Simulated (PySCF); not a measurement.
The aim was a calculation of H$_{5}$AsSi, triplet, at the geometry of the source list (a higher spin typed on purpose: for a closed-shell molecule this is an excited state) with PBE/def2-SV(P) (PySCF).

The PySCF input:
```python
from pyscf import gto, scf, dft

mol = gto.Mole()
mol.atom = '''
    Si   -0.825000    0.083400   -0.087400
    As    1.414400   -0.163900   -0.652700
    H    -1.645300   -0.741000   -0.988600
    H    -1.249000    1.476600   -0.270500
    H    -1.177300   -0.304100    1.283600
    H     1.637700   -1.231700    0.379600
    H     1.844500    0.880700    0.335900
'''
mol.basis = 'def2-sv(p)'
mol.charge = 0
mol.spin = 2
mol.verbose = 3
mol.build()

mf = dft.UKS(mol)
mf.functional = 'pbe'
mf.kernel()
```

It wrote (shortened):

```
<class 'pyscf.dft.uks.UKS'> does not have attributes  functional

converged SCF energy = -2523.28021687785  <S^2> = 2.001864  2S+1 = 3.0012424
```

### Question
Find the mistake and give the fix.

### Answer
The functional was set on a name that is no attribute, so the default LDA ran. The run ends without an error, but with the wrong result: -2523.28022 Eh against -2527.27403 Eh for the correct input (3.99 Eh). Signs: functional in use LDA,VWN in place of pbe. Mend: mf.xc.
```diff
 mf = dft.UKS(mol)
-mf.functional = 'pbe'
+mf.xc = 'pbe'
 mf.kernel()
```
